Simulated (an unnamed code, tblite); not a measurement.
Removing and adding an electron: Cu(IH)Ph (C₉H₉CuN₂). The state is a singlet with charge 0. Geometry: PBE-D4/def2-SVP. The unnamed code, gas phase; energy differences of separate SCF runs; the oxidised species was run as a doublet alone; the reduced species was run as a doublet alone.

```
atom   x (Å)   y (Å)   z (Å)
 Cu1   0.235  -0.047   0.371
  C2   1.256  -0.211   1.966
  N3   1.100  -1.090   3.002
  C4   2.037  -0.915   4.009
  C5   2.833   0.125   3.603
  N6   2.336   0.524   2.372
  H7   0.360  -1.792   3.005
  H8   2.066  -1.527   4.915
  H9   3.693   0.599   4.086
 H10   2.715   1.283   1.805
 C11  -0.789   0.123  -1.232
 C12  -1.900   1.002  -1.328
 C13  -2.658   1.136  -2.504
 C14  -2.329   0.386  -3.643
 C15  -1.237  -0.495  -3.589
 C16  -0.489  -0.618  -2.405
 H17  -2.193   1.611  -0.454
 H18  -3.514   1.832  -2.532
 H19  -2.919   0.486  -4.568
 H20  -0.967  -1.091  -4.476
 H21   0.362  -1.321  -2.404
```

The xTB rows come from tblite. HOMO above LUMO, or a gap near zero within one spin, warns that the state may not be the lowest or that an electron is smeared out.

```json
{"level": "GFN1-xTB", "−HOMO (eV)": "9.83", "vertical IE (eV)": "12.26", "−LUMO (eV)": "7.85", "vertical EA (eV)": "4.98", "HOMO–LUMO gap (eV)": "1.99", "IE − EA (eV)": "7.27", "remarks": "–"}
{"level": "GFN2-xTB", "−HOMO (eV)": "8.29", "vertical IE (eV)": "10.98", "−LUMO (eV)": "6.87", "vertical EA (eV)": "3.83", "HOMO–LUMO gap (eV)": "1.43", "IE − EA (eV)": "7.15", "remarks": "–"}
{"level": "PBE-D4/def2-TZVP", "−HOMO (eV)": "4.43", "vertical IE (eV)": "7.05", "−LUMO (eV)": "1.52", "vertical EA (eV)": "-0.87", "HOMO–LUMO gap (eV)": "2.91", "IE − EA (eV)": "7.92", "remarks": "HOMO above zero (-1 doublet), gap within one spin near zero (+1 doublet), gap within one spin near zero (-1 doublet), restricted SCF unstable in HF (singlet)"}
{"level": "PBE0-D4/def2-TZVP", "−HOMO (eV)": "5.52", "vertical IE (eV)": "7.11", "−LUMO (eV)": "0.58", "vertical EA (eV)": "-1.03", "HOMO–LUMO gap (eV)": "4.94", "IE − EA (eV)": "8.13", "remarks": "HOMO above zero (-1 doublet), restricted SCF unstable in HF (singlet)"}
```

Run but left out: B2PLYP/def2-TZVP (singlet: restricted singlet, unstable in another Hartree–Fock run and untested here).   A HOMO above zero means that the electron is unbound at that level or that self-interaction error raises the level; the energy of removing that electron tells which. Raw xTB energy differences between charge states are shifted by several eV; the methods need an empirical correction for them. Sets without diffuse functions give affinities that are too small. A negative affinity means that the extra electron isn't bound; its size then hangs on the basis.

Wall time of the runs with 21 atoms in the input: PBE-D4/def2-TZVP single point in the unnamed code (3 runs), 17 to 54 s each on 4 threads; PBE0-D4/def2-TZVP single point in the unnamed code (3 runs), 27 s to 2.4 min each on 4 threads. They ran on Intel Xeon 6975P-C. The times give a sense of scale, and aren't a controlled comparison. The hosts were shared, so the times are rough. The unnamed code was a development build.
